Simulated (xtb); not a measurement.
CCl3, charge +1, singlet, from a rough starting geometry (a state made from the parent by changing its charge); GFN2-xTB run with xtb.

The xtb input:
```
$ xtb mol.xyz --gfn 2 --chrg 1 --opt vtight --json

# file mol.xyz
4

Cl    -1.11402208    -1.23154134     0.06177739
C     -0.01907694     0.02037241     0.02292249
Cl     1.64988725    -0.30868211    -0.03206453
Cl    -0.59453365     1.56392452    -0.04725056
```

### Question
Write the output that xtb gives for this input, abridged.

### Answer

```
   ID    Z sym.   atoms
    1   17 Cl     1, 3, 4
    2    6 C      2

           -------------------------------------------------
          |                Calculation Setup                |
           -------------------------------------------------

           -------------------------------------------------
          |                 G F N 2 - x T B                 |
           -------------------------------------------------

          ...................................................
          :                      SETUP                      :
          :.................................................:
          :  # basis functions                  34          :
          :  # atomic orbitals                  31          :
          :  # shells                           11          :
          :  # electrons                        24          :
          :  max. iterations                   250          :
          :  Hamiltonian                  GFN2-xTB          :
          :  restarted?                      false          :
          :  GBSA solvation                  false          :
          :  PC potential                    false          :
          :  electronic temp.          300.0000000     K    :
          :  accuracy                    1.0000000          :
          :  -> integral cutoff          0.2500000E+02      :
          :  -> integral neglect         0.1000000E-07      :
          :  -> SCF convergence          0.1000000E-05 Eh   :
          :  -> wf. convergence          0.1000000E-03 e    :
          :  Broyden damping             0.4000000          :
          :  net charge                          1          :
          :  unpaired electrons                  0          :
          ...................................................

 iter      E             dE          RMSdq      gap      omega  full diag
   1    -15.2795631 -0.152796E+02  0.442E+00    2.57       0.0  T
   2    -15.2803071 -0.744011E-03  0.264E+00    2.73       1.0  T
   3    -15.2746584  0.564865E-02  0.164E+00    2.42       1.0  T
   4    -15.2820081 -0.734972E-02  0.333E-01    2.63       1.0  T
   5    -15.2820433 -0.352076E-04  0.237E-01    2.62       1.0  T
   6    -15.2820741 -0.307510E-04  0.463E-02    2.63       1.1  T
   7    -15.2820770 -0.294880E-05  0.331E-02    2.63       1.5  T
   8    -15.2820797 -0.265018E-05  0.196E-02    2.63       2.5  T
   9    -15.2820809 -0.119793E-05  0.406E-03    2.63      12.3  T
  10    -15.2820809 -0.234864E-07  0.864E-04    2.63      57.9  T
  11    -15.2820809 -0.248011E-09  0.574E-04    2.63      87.1  T

   *** convergence criteria satisfied after 11 iterations ***

         :::::::::::::::::::::::::::::::::::::::::::::::::::::
         ::                     SUMMARY                     ::
         :::::::::::::::::::::::::::::::::::::::::::::::::::::
         :: total energy             -15.255193819596 Eh    ::
         :: gradient norm              0.021941181011 Eh/a0 ::
         :: HOMO-LUMO gap              2.627966664889 eV    ::
         ::.................................................::
         :: SCC energy               -15.282080627452 Eh    ::
         :: -> isotropic ES            0.131427633493 Eh    ::
         :: -> anisotropic ES         -0.006311277509 Eh    ::
         :: -> anisotropic XC         -0.003179467523 Eh    ::
         :: -> dispersion             -0.003234145084 Eh    ::
         :: repulsion energy           0.026886807857 Eh    ::
         :: add. restraining           0.000000000000 Eh    ::
         :: total charge               1.000000000000 e     ::
         :::::::::::::::::::::::::::::::::::::::::::::::::::::

      -----------------------------------------------------------
     |                   =====================                   |
     |                        A N C O P T                        |
     |                   =====================                   |
     |               Approximate Normal Coordinate               |
     |                Rational Function Optimizer                |
      -----------------------------------------------------------
      -----------------------------------------------------------
     |                   =====================                   |
     |                        A N C O P T                        |
     |                   =====================                   |
     |               Approximate Normal Coordinate               |
     |                Rational Function Optimizer                |
      -----------------------------------------------------------

          ...................................................
          :                      SETUP                      :
          :.................................................:
          :   optimization level         verytight          :
          :   max. optcycles                   200          :
          :   ANC micro-cycles                  20          :
          :   degrees of freedom                 6          :
          :.................................................:
          :   RF solver                   davidson          :
          :   write xtbopt.log                true          :
          :   linear?                        false          :
          :   energy convergence         0.1000000E-06 Eh   :
          :   grad. convergence          0.2000000E-03 Eh/α :
          :   maxmium RF displ.          1.0000000          :
          :   Hlow (freq-cutoff)         0.1000000E-01      :
          :   Hmax (freq-cutoff)         5.0000000          :
          :   S6 in model hess.         20.0000000          :
          ...................................................

generating ANC from exact Hessian ...
Using Lindh-Hessian (1995)
 Shifting diagonal of input Hessian by    9.0820906453314160E-003
 Lowest  eigenvalues of input Hessian
    0.000000    0.000000    0.000000    0.000000    0.000000    0.000000
[...]
 * total energy  :   -15.2551938 Eh     change       -0.2467520E-09 Eh
 * total energy  :   -15.2558145 Eh     change       -0.6206407E-03 Eh
 * total energy  :   -15.2560552 Eh     change       -0.2407158E-03 Eh
 * total energy  :   -15.2560732 Eh     change       -0.1799514E-04 Eh
 * total energy  :   -15.2560942 Eh     change       -0.2104092E-04 Eh
 * total energy  :   -15.2560943 Eh     change       -0.1196748E-06 Eh
 * total energy  :   -15.2560944 Eh     change       -0.9852486E-07 Eh
   *** GEOMETRY OPTIMIZATION CONVERGED AFTER 7 ITERATIONS ***
[...]
          :  Broyden damping             0.4000000          :
          :  net charge                          1          :
          :  unpaired electrons                  0          :
          ...................................................

 iter      E             dE          RMSdq      gap      omega  full diag
   1    -15.2848446 -0.152848E+02  0.858E-05    2.68       0.0  T
   2    -15.2848446 -0.360956E-11  0.711E-05    2.68     703.1  T
   3    -15.2848446 -0.927081E-11  0.343E-05    2.68    1457.3  T

   *** convergence criteria satisfied after 3 iterations ***

         :::::::::::::::::::::::::::::::::::::::::::::::::::::
         ::                     SUMMARY                     ::
         :::::::::::::::::::::::::::::::::::::::::::::::::::::
         :: total energy             -15.256094430826 Eh    ::
         :: gradient norm              0.004967504175 Eh/a0 ::
         :: HOMO-LUMO gap              2.675463853994 eV    ::
         ::.................................................::
         :: SCC energy               -15.284844362837 Eh    ::
         :: -> isotropic ES            0.131687245302 Eh    ::
         :: -> anisotropic ES         -0.005590922866 Eh    ::
         :: -> anisotropic XC         -0.002370545273 Eh    ::
         :: -> dispersion             -0.003237988163 Eh    ::
         :: repulsion energy           0.028749932012 Eh    ::
         :: add. restraining           0.000000000000 Eh    ::
         :: total charge               1.000000000000 e     ::
         :::::::::::::::::::::::::::::::::::::::::::::::::::::

           -------------------------------------------------
          |                Property Printout                |
           -------------------------------------------------

    * Orbital Energies and Occupations

         #    Occupation            Energy/Eh            Energy/eV
      -------------------------------------------------------------
         1        2.0000           -1.3022194             -35.4352
         2        2.0000           -1.2970552             -35.2947
         3        2.0000           -1.2970398             -35.2942
         4        2.0000           -0.8876589             -24.1544
         5        2.0000           -0.8094913             -22.0274
         6        2.0000           -0.8094851             -22.0272
         7        2.0000           -0.7947934             -21.6274
         8        2.0000           -0.6955880             -18.9279
         9        2.0000           -0.6955710             -18.9274
        10        2.0000           -0.6929766             -18.8569
        11        2.0000           -0.6929579             -18.8563
        12        2.0000           -0.6809514             -18.5296 (HOMO)
        13                         -0.5826299             -15.8542 (LUMO)
        14                         -0.4501231             -12.2485
        15                         -0.3586839              -9.7603
        16                         -0.3586353              -9.7590
        17                         -0.2512529              -6.8369
        18                         -0.2512443              -6.8367
        19                         -0.2499685              -6.8020
        20                         -0.2499659              -6.8019
        21                         -0.2484703              -6.7612
        22                         -0.2481310              -6.7520
        23                         -0.2481091              -6.7514
       ...                                ...                  ...
        31                          0.0364044               0.9906
      -------------------------------------------------------------
                  HL-Gap            0.0983215 Eh            2.6755 eV
             Fermi-level           -0.6317906 Eh          -17.1919 eV

     #   Z          covCN         q      C6AA      α(0)
     1  17 Cl       1.228     0.257    91.856    14.663
     2   6 C        2.678     0.230    23.170     7.877
     3  17 Cl       1.229     0.257    91.855    14.663
     4  17 Cl       1.228     0.257    91.853    14.663

 Mol. C6AA /au·bohr⁶  :       1126.392314
 Mol. C8AA /au·bohr⁸  :      44768.725073
 Mol. α(0) /au        :         51.865389

Wiberg/Mayer (AO) data.
largest (>0.10) Wiberg bond orders for each atom

 ---------------------------------------------------------------------------
     #   Z sym  total        # sym  WBO       # sym  WBO       # sym  WBO
 ---------------------------------------------------------------------------
     1  17 Cl   1.650 --     2 C    1.310     4 Cl   0.170     3 Cl   0.170
     2   6 C    3.931 --     4 Cl   1.310     3 Cl   1.310     1 Cl   1.310
     3  17 Cl   1.650 --     2 C    1.310     4 Cl   0.170     1 Cl   0.170
     4  17 Cl   1.650 --     2 C    1.310     3 Cl   0.170     1 Cl   0.170
 ---------------------------------------------------------------------------

Topologies differ in total number of bonds
Writing topology from bond orders to xtbtopo.mol

molecular dipole:
                 x           y           z       tot (Debye)
 q only:       -0.037       0.021       0.001
   full:       -0.037       0.021      -0.016       0.115
molecular quadrupole (traceless):
                xx          xy          yy          xz          yz          zz
 q only:        1.893      -0.005       1.893      -0.113      -0.147      -3.786
  q+dip:        2.883      -0.008       2.886      -0.172      -0.225      -5.768
   full:        2.651      -0.007       2.655      -0.158      -0.207      -5.306

optimized geometry written to: xtbopt.xyz

           -------------------------------------------------
          | TOTAL ENERGY              -15.256094430826 Eh   |
          | GRADIENT NORM               0.004967504175 Eh/α |
          | HOMO-LUMO GAP               2.675463853994 eV   |
           -------------------------------------------------

normal termination of xtb
```
